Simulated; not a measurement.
`[SiH3]O[SiH]([SiH3])Cl` + H–F → `F[SiH]([SiH3])Cl` + `O[SiH3]` at 700 K and 1 bar (ligand exchange at the Si–O bond).

Computed with an electronic-structure code on PBE0-D4/def2-TZVP structures; ΔE is electronic, products minus reactants. CCSD(T)/CBS adds triple-zeta CCSD(T) − MP2 to the extrapolated MP2 energy (def2 sets, frozen cores). This one scheme is used for every species. Each species was taken in one conformer, which may not be the lowest.

| species | CCSD(T)/CBS energy (Eh) | H − E (kJ/mol) | S (J/(mol·K)) |
| --- | --- | --- | --- |
| `[SiH3]O[SiH]([SiH3])Cl` | -1406.52878 | 272.8 | 573.6 |
| H–F | -100.39570 | 45.2 | 198.5 |
| `F[SiH]([SiH3])Cl` | -1140.23962 | 170.5 | 447.7 |
| `O[SiH3]` | -366.69042 | 144.6 | 321.7 |

H − E and S are ideal-gas, rigid-rotor, harmonic terms from PBE0-D4/def2-TZVP, for one conformer and one mirror image of each species. 1 Eh = 2625.50 kJ/mol, R = 8.31446 J/(mol·K).

Problem. By hand: ΔE, ΔH, ΔS and ΔG.

Solution. ΔE = (-1140.23962) + (-366.69042) − (-1406.52878) − (-100.39570) = -0.00556 Eh = -14.6 kJ/mol. Δ(H − E) = 170.5 + 144.6 − 272.8 − 45.2 = -2.9, so ΔH = -17.5 kJ/mol. ΔS = 447.7 + 321.7 − 573.6 − 198.5 = -2.7 J/(mol·K). ΔG = -17.5 − 700 × (-2.7)/1000 = -15.6 kJ/mol.

Problem. By hand: the equilibrium constant, and the temperature at which ΔG would vanish if ΔH and ΔS stayed fixed.

Solution. log₁₀ K = −ΔG/(RT ln 10) = 1.2. ΔG = 0 at ΔH/ΔS = 6481 K, far beyond where these terms or the molecules hold.

The number of gas molecules stays the same, so ΔS is small and ΔH decides. A doubt of 5 kJ/mol in ΔE shifts log₁₀ K by 0.4 here. Other conformers and mirror images would add mixing entropy, several J/(mol·K) or more a flexible species. Modes under 60 cm⁻¹, often nearly free rotors, make the harmonic entropy too high. These are equilibria of isolated gas molecules and say nothing of rates. Largest T1 diagnostic: 0.012 (customary marks: 0.02 for closed shells, 0.045 for open ones).

Wall-clock times of runs on species here (2 to 12 atoms): PBE0-D4/def2-TZVP relaxation (4 runs), 0.76 s to 2.1 min each; PBE0-D4/def2-TZVP vibrational analysis (4 runs), 1.2 s to 3.6 min each. They ran on 2 to 4 threads of AMD EPYC 7B13 (where recorded). Some hosts were shared with other jobs. The program was a development build.
